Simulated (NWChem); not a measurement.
System: AlH₅SO; SMILES of its parts S.[AlH2][OH]

NWChem input:

```
start job
memory heap 200 mb stack 900 mb global 1100 mb
geometry units angstroms noautosym nocenter noautoz
  Al     0.746798    -0.883868    -0.030954
  H      1.140538    -1.144071    -1.555036
  H      1.830581    -0.794669     1.131474
  O     -0.867394    -1.280656     0.473789
  H     -1.449791    -1.831668    -0.052010
  S      0.129457     1.672292    -0.055097
  H     -1.069863     1.180590     0.340270
  H      0.533037     1.894952     1.215346
end
basis spherical
  * library pcsseg-1
end
dft
  xc slater vwn_5
  iterations 150
end
property
  shielding
end
task dft property
```

NWChem printed, in part:

```
             Northwest Computational Chemistry Package (NWChem) 7.3.0
             --------------------------------------------------------

                             Geometry "geometry" -> ""
                             -------------------------

 Output coordinates in angstroms (scale by  1.889725989 to convert to a.u.)

  No.       Tag          Charge          X              Y              Z
 ---- ---------------- ---------- -------------- -------------- --------------
    1 Al                  13.0000     0.74679800    -0.88386800    -0.03095400
    2 H                    1.0000     1.14053800    -1.14407100    -1.55503600
    3 H                    1.0000     1.83058100    -0.79466900     1.13147400
    4 O                    8.0000    -0.86739400    -1.28065600     0.47378900
    5 H                    1.0000    -1.44979100    -1.83166800    -0.05201000
    6 S                   16.0000     0.12945700     1.67229200    -0.05509700
    7 H                    1.0000    -1.06986300     1.18059000     0.34027000
    8 H                    1.0000     0.53303700     1.89495200     1.21534600

 Effective nuclear repulsion energy (a.u.)     143.0418726397

                              NWChem Property Module
                              ----------------------

  itol2e modified to match energy
  convergence criterion.

                                 NWChem DFT Module
                                 -----------------

 Summary of "ao basis" -> "ao basis" (spherical)
 ------------------------------------------------------------------------------
       Tag                 Description            Shells   Functions and Types
 ---------------- ------------------------------  ------  ---------------------
 Al                         pcsseg-1                10       24   4s5p1d
 H                          pcsseg-1                 3        5   2s1p
 O                          pcsseg-1                 7       17   3s3p1d
 S                          pcsseg-1                10       24   4s5p1d

  itol2e modified to match energy
  convergence criterion.

            General Information
            -------------------
          SCF calculation type: DFT
          Wavefunction type:  closed shell.
          No. of atoms     :     8
          No. of electrons :    42
           Alpha electrons :    21
            Beta electrons :    21
          Charge           :     0
          Spin multiplicity:     1
          Use of symmetry is: off; symmetry adaption is: off
          Maximum number of iterations: 150
          AO basis - number of functions:    90
                     number of shells:    42
          Convergence on energy requested:  1.00D-07
          Convergence on density requested:  1.00D-05
          Convergence on gradient requested:  5.00D-04

              XC Information
              --------------
                        Slater Exchange Functional  1.000 local
                      VWN V Correlation Functional  1.000 local

             Grid Information
             ----------------
          Grid used for XC integration:  fine
          Radial quadrature: Mura-Knowles
          Angular quadrature: Lebedev.
          Tag              B.-S. Rad. Rad. Pts. Rad. Cut. Ang. Pts.
          ---              ---------- --------- --------- ---------
          Al                  1.25      123          10.0       770
          H                   0.35       60          12.0       590
          O                   0.60       70          10.0       590
          S                   1.00      123          11.0       770
          Grid pruning is: on
          Number of quadrature shells:   616
          Spatial weights used:  Erf1

      Superposition of Atomic Density Guess
      -------------------------------------

 Sum of atomic energies:        -716.54267697

      Non-variational initial energy
      ------------------------------

[...]

          -----------------------------------------
          Chemical Shielding Tensors (GIAO, in ppm)
          -----------------------------------------

                                NWChem CPHF Module
                                ------------------

  scftype          =     RHF
  nclosed          =       21
  nopen            =        0
  variables        =     1449
  # of vectors     =        3
  tolerance        = 0.10D-03
  level shift      = 0.00D+00
  max iterations   =       50
  max subspace     =       30

 SCF residual:    2.5911307973012653E-006

Iterative solution of linear equations
  No. of variables     1449
  No. of equations        3
  Maximum subspace       30
        Iterations       50
       Convergence  1.0D-04

   iter   nsub   residual    time
   ----  ------  --------  ---------
     1      3    2.50D-06      36.5

      Atom:    1  Al
        Diamagnetic
    795.9077     -0.6278     -1.3124
     -0.6278    801.0911     -0.7380
     -1.3124     -0.7380    790.7031

        Paramagnetic
   -414.1349     16.1522     -0.0785
     16.1522   -453.2474     -0.2159
     -0.0785     -0.2159   -370.5413

        Total Shielding Tensor
    381.7729     15.5244     -1.3909
     15.5244    347.8437     -0.9538
     -1.3909     -0.9538    420.1618

           isotropic =     383.2594
          anisotropy =      55.4809

          Principal Components and Axis System
                 1           2           3
              420.2467    387.7209    341.8106

      1        -0.0453      0.9311     -0.3620
      2        -0.0229      0.3613      0.9322
      3         0.9987      0.0505      0.0049

      Atom:    2  H
        Diamagnetic
     24.5492     -1.0544     -3.6335
     -1.0544     25.4562      2.6701
     -3.6335      2.6701     32.8281

        Paramagnetic
     -0.4941      0.3048      0.8345
      0.3048     -1.1784     -1.1573
      0.8345     -1.1573     -3.5931

        Total Shielding Tensor
     24.0551     -0.7496     -2.7990
     -0.7496     24.2777      1.5127
     -2.7990      1.5127     29.2350

           isotropic =      25.8560
          anisotropy =       7.5492

          Principal Components and Axis System
                 1           2           3
               30.8887     23.8536     22.8255

      1        -0.3904      0.0287      0.9202
      2         0.2472      0.9661      0.0748
      3         0.8869     -0.2567      0.3842

      Atom:    3  H
        Diamagnetic
     29.6711     -1.0488      5.8636
     -1.0488     25.5863     -0.6522
      5.8636     -0.6522     28.2832

        Paramagnetic
     -2.3313      0.2002     -2.0456
      0.2002     -1.1369      0.2909
     -2.0456      0.2909     -2.3582

        Total Shielding Tensor
     27.3398     -0.8486      3.8181
     -0.8486     24.4494     -0.3613
      3.8181     -0.3613     25.9250

           isotropic =      25.9047
          anisotropy =       7.1054

          Principal Components and Axis System
                 1           2           3
               30.6417     24.3659     22.7067

      1         0.7641      0.0055     -0.6450
      2        -0.1414      0.9771     -0.1592
      3         0.6294      0.2129      0.7474

      Atom:    4  O
        Diamagnetic
    402.8399     12.9965     -0.4334
     12.9965    384.9956      3.8070
     -0.4334      3.8070    378.2967

        Paramagnetic
   -145.4622    -28.2861    -43.8713
    -28.2861    -54.4606    -22.6810
    -43.8713    -22.6810   -148.7697

        Total Shielding Tensor
    257.3777    -15.2896    -44.3048
    -15.2896    330.5350    -18.8740
    -44.3048    -18.8740    229.5271

           isotropic =     272.4799
          anisotropy =      93.5340

          Principal Components and Axis System
                 1           2           3
              334.8359    289.8655    192.7384

      1        -0.1230      0.8021      0.5844
      2         0.9845      0.0246      0.1734
      3        -0.1247     -0.5967      0.7927

      Atom:    5  H
        Diamagnetic
     34.8695     10.4770      6.3035
     10.4770     30.2872      6.0663
      6.3035      6.0663     26.0911

        Paramagnetic
     -3.1319     -3.0907     -2.2861
     -3.0907      0.3674     -1.8429
     -2.2861     -1.8429     -1.1055

        Total Shielding Tensor
     31.7376      7.3863      4.0175
      7.3863     30.6546      4.2233
      4.0175      4.2233     24.9856

           isotropic =      29.1259
          anisotropy =      17.4366

          Principal Components and Axis System
                 1           2           3
               40.7503     23.8961     22.7313

      1         0.6822     -0.7304     -0.0339
      2         0.6440      0.6221     -0.4453
      3         0.3464      0.2819      0.8947

      Atom:    6  S
        Diamagnetic
   1056.2534      0.2045      0.3673
      0.2045   1058.5029      0.3827
      0.3673      0.3827   1055.1690

        Paramagnetic
   -332.1058     35.0719     46.3782
     35.0719   -396.2126     28.8016
     46.3782     28.8016   -590.7052

        Total Shielding Tensor
    724.1476     35.2764     46.7455
     35.2764    662.2903     29.1843
     46.7455     29.1843    464.4638

           isotropic =     616.9672
          anisotropy =     200.4205

          Principal Components and Axis System
                 1           2           3
              750.5809    646.5522    453.7685

      1         0.8891     -0.4305     -0.1552
      2         0.4173      0.9019     -0.1111
      3         0.1878      0.0340      0.9816

      Atom:    7  H
        Diamagnetic
     35.7937      4.9442     -5.3295
      4.9442     25.5984     -1.7439
     -5.3295     -1.7439     19.6271

        Paramagnetic
     -1.4505     -0.1338      2.7902
     -0.1338      0.8811      0.8867
      2.7902      0.8867      2.9926

        Total Shielding Tensor
     34.3432      4.8104     -2.5392
      4.8104     26.4795     -0.8572
     -2.5392     -0.8572     22.6198

[...]
```

Level: LDA (Slater exchange, VWN5)/pcSseg-1, GIAO. Geometry: optimised at PBE0/def2-SVP. The printed shielding anisotropy is the first printed principal value minus the mean of the other two.
